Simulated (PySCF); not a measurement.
All values below come from B3LYP-D3(BJ)/def2-TZVP // BP86-D3(BJ)/def2-SVP (PySCF 2.14.0). Isolated molecules, 0 K electronic values unless said otherwise. One relaxed conformer stands for a flexible species; it need not be the lowest. B3LYP has the VWN-RPA correlation part, as in Gaussian. 

Reference species: [Mo(NH2)6] (neutral, multiplicity 1).

- LUMO: -2.06 eV
- HOMO–LUMO gap: 3.89 eV

Changed species: [Mo(CH3)6] (6 of 6 NH2 replaced by CH3; the reference has 0 of 6 NH2 replaced by CH3).

What does the change do to the LUMO and HOMO–LUMO gap?

the LUMO decreases by 0.31 eV, to -2.37 eV; the HOMO–LUMO gap rises by 0.55 eV, to 4.44 eV.
